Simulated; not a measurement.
Bk28+, configuration [Xe] 4f14 5d1. Calculated with a radial shooting solver on a logarithmic mesh with Libxc functionals: scalar-relativistic Kohn-Sham, r2SCAN, spin-polarised, spherical densities, finite nucleus; open shells are filled with parallel spins first (spin-orbit coupling, left out, can overturn this in heavy ions); meta-GGA in the generalised Kohn-Sham scheme; Fermi nuclear charge, rms radius 5.82 fm (estimated from 0.836 A^(1/3) + 0.57 fm).

Normalised radial functions P(r) = r R(r), r in bohr:

r,5p up,5p down,5d up
0.0007777,0.0051,0.0051,0.0000
0.001179,0.0099,0.0099,0.0001
0.001773,0.0187,0.0187,0.0002
0.002688,0.0356,0.0357,0.0006
0.004042,0.0661,0.0663,0.0017
0.006127,0.1208,0.1211,0.0050
0.009213,0.2081,0.2086,0.0140
0.01397,0.3328,0.3335,0.0387
0.021,0.4551,0.4561,0.0985
0.03184,0.4644,0.4654,0.2289
0.04788,0.1860,0.1864,0.4393
0.07258,-0.3877,-0.3886,0.6298
0.1091,-0.6502,-0.6516,0.4650
0.1654,0.1272,0.1277,-0.2997
0.2488,0.9457,0.9477,-0.8910
0.3771,-0.1071,-0.1088,-0.0511
0.5672,-1.5154,-1.5172,1.3231
0.8597,-0.9563,-0.9537,1.1177
1.293,-0.1347,-0.1344,0.2331
1.96,-0.0025,-0.0025,0.0077
2.947,0.0000,0.0000,0.0000

5p up: eigenvalue -930.94 eV, 3 radial nodes at r = 0.0555, 0.158, 0.368 bohr, <r> = 0.626 bohr, 90 % of the charge inside 0.875 bohr. 5p down: eigenvalue -928.37 eV, 3 radial nodes at r = 0.0555, 0.158, 0.368 bohr, <r> = 0.625 bohr, 90 % of the charge inside 0.875 bohr. 5d up: eigenvalue -777.60 eV, 2 radial nodes at r = 0.144, 0.382 bohr, <r> = 0.676 bohr, 90 % of the charge inside 0.956 bohr.

Time and hardware: the run behind this took 0.32 s of wall time on one thread (processor not recorded).
